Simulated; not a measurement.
Reaction (redistribution): `CS[SiH2][SeH]` + `FC1([SiH3])C[SiH2]1` → `FC1([SeH])C[SiH2]1` + `CS[SiH2][SiH3]`

Gas-phase electronic energies from the program, PBE0-D4/def2-TZVP geometries. CCSD(T)/CBS adds triple-zeta CCSD(T) − MP2 to the extrapolated MP2 energy (def2 sets, frozen cores). DFT in def2-TZVPP. B3LYP here is the variant with VWN-RPA as its local correlation; programs differ in this. For Se outer-core shells are correlated without core-valence functions, which leaves a few kJ/mol of doubt a bond. Scalar relativity is left out up to krypton. One conformer a species, not always the lowest.

Question: Is it downhill or uphill in electronic energy at CCSD(T)/CBS, and by how much? (Estimate.)

Answer: Computed: Uphill: ΔE = +94.3 kJ/mol.

Question: What do these levels give: PBE0-D4, B3LYP-D4, B3LYP, MP2/def2-TZVPP, CCSD/def2-TZVPP, SCS-MP2/def2-QZVPP? (Best estimate.)

Answer: Computed: PBE0-D4 87.4, B3LYP-D4 91.4, B3LYP 89.1, MP2/def2-TZVPP 95.1, CCSD/def2-TZVPP 90.4, SCS-MP2/def2-QZVPP 96.3 kJ/mol.

Largest T1 diagnostic among the species: 0.013.

In def2-TZVPP, CCSD(T) changes the Hartree–Fock value by −11.0 kJ/mol (the triples alone add −1.5 kJ/mol) and MP2 changes it by −4.8 kJ/mol. From PBE to PBE0 (25 % exact exchange), in def2-TZVPP and without D4, ΔE moves by +5.9 kJ/mol.

Wall times of runs on species here (10 to 12 atoms): PBE0-D4/def2-TZVPP single point (4 runs), 3.5 to 4.2 s each; PBE0-D4/def2-TZVP vibrational analysis (2 runs), 3.2 to 3.4 min each. They ran on 4 threads of Arm Neoverse V1 or Arm Neoverse V2 (where recorded). Some hosts were shared, so the times are rough. The program was a development build.
